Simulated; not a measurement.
The numbers below are computed, except where a source is named.
Neutral californium, 98 electrons, occupied as [Rn] 5f9.5 6d0.5 7s2 (fractional occupations, a model configuration). Level of theory: Dirac Kohn-Sham, PBEsol, spin-unpolarised, spherical densities, finite nucleus; open shells are shared between the two j in proportion to 2j + 1; Fermi nuclear charge, rms radius 5.84 fm (estimated from 0.836 A^(1/3) + 0.57 fm) (a radial shooting solver on a logarithmic mesh with Libxc functionals).

Unscreened Slater integrals over Kohn-Sham orbitals (hartree). Large and small components are both included.

integral            value
F0(6d5/2,6d5/2)   0.25544
F2(6d5/2,6d5/2)   0.12288
F4(6d5/2,6d5/2)  0.077950
F0(6d5/2,6d3/2)   0.26905
F2(6d5/2,6d3/2)   0.12968
G2(6d5/2,6d3/2)   0.12918
G4(6d5/2,6d3/2)  0.082232
F0(6d5/2,7s1/2)   0.24352
G2(6d5/2,7s1/2)   0.10683
F0(6d5/2,5f7/2)   0.34190
F2(6d5/2,5f7/2)  0.087726
F4(6d5/2,5f7/2)  0.043123
G1(6d5/2,5f7/2)  0.049159
G3(6d5/2,5f7/2)  0.034853
G5(6d5/2,5f7/2)  0.025687
F0(6d3/2,6d3/2)   0.28479
F2(6d3/2,6d3/2)   0.13891
F0(6d3/2,7s1/2)   0.25414
G2(6d3/2,7s1/2)   0.10438
F0(6d3/2,5f7/2)   0.37454
F2(6d3/2,5f7/2)   0.10571
G3(6d3/2,5f7/2)  0.045000
G5(6d3/2,5f7/2)  0.033078
F0(7s1/2,7s1/2)   0.23732
F0(7s1/2,5f7/2)   0.30262
G3(7s1/2,5f7/2)  0.016440
F0(5f7/2,5f7/2)   0.76824
F2(5f7/2,5f7/2)   0.37441
F4(5f7/2,5f7/2)   0.24253
F6(5f7/2,5f7/2)   0.17744

The calculation behind this took 0.18 s of wall time on one thread (processor not recorded).
